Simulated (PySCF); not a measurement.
# What settings do to a single point of Ac(OH)3

The sound run of Ac(OH)3 (singlet) uses PySCF 2.14.0, RKS PBE0, Ac Stuttgart RSC 1997 with ECP60, O def2-SVP, H def2-SVP; non-relativistic Hamiltonian with scalar-relativistic core potentials where named; density fitting; no spin-orbit coupling, grid (50, 194), threshold 1e-8 Eh and 55 cycles, at the relaxed geometry:

```xyz
7

Ac    0.0000    0.0000   -0.5513
O     2.1397    0.0000    0.0596
H     3.0076    0.0000    0.4653
O    -1.0698    1.8530    0.0596
H    -1.5038    2.6047    0.4653
O    -1.0698   -1.8530    0.0596
H    -1.5038   -2.6047    0.4653
```

There Ac1 has a Mulliken charge of 1.03 e and the dipole about the centre of mass is 2.45 D. Each run below changes one thing and starts from free metal ions and neutral atoms unless it says otherwise; with 55 cycles, smearing, a level shift and second-order steps follow where DIIS fails, and their cycles count. Energy shifts count from the sound run. On f atoms grids over 110 angular points are at least (60, 302).

```json
{"change": "all coordinates × 1.12", "outcome": "converged", "cycles": "9", "energy shift (eV)": "2.40", "largest force component (eV/Å)": "4.02", "charge on Ac1 (e)": "1.13", "dipole about the centre of mass (D)": "3.47"}
{"change": "H5 put 1.1 Å from Ac1, limit 77 cycles", "outcome": "converged", "cycles": "10", "energy shift (eV)": "17.73", "largest force component (eV/Å)": "50.77", "charge on Ac1 (e)": "1.34", "dipole about the centre of mass (D)": "4.40"}
{"change": "start from a density of up to 30 smeared cycles (not counted)", "outcome": "converged", "cycles": "7", "energy shift (eV)": "0.0000", "largest force component (eV/Å)": "0.01", "charge on Ac1 (e)": "1.03", "dipole about the centre of mass (D)": "2.45"}
{"change": "grid (15, 26)", "outcome": "converged", "cycles": "9", "energy shift (eV)": "-16.28", "largest force component (eV/Å)": "2.30", "charge on Ac1 (e)": "1.08", "dipole about the centre of mass (D)": "2.59"}
```

Problem. How does the run with this change end: threshold 1e-06?

Solution. outcome converged, cycles 7, energy shift (eV) 0.0000, largest force component (eV/Å) 0.01, charge on Ac1 (e) 1.03, dipole about the centre of mass (D) 2.45.

Unsound on purpose, so not properties of the compound: H5 put 1.1 Å from Ac1, limit 77 cycles; grid (15, 26).

Forces carry noise of the integration grid, about 0.01 to 0.03 eV/Å.

Cost: 6 timed runs behind this (inputs of 7 atoms) needed 4.6 to 66 s of wall time each (median 6.2 s), on 4 threads of Arm Neoverse V1. The hosts were shared, so the times are rough.
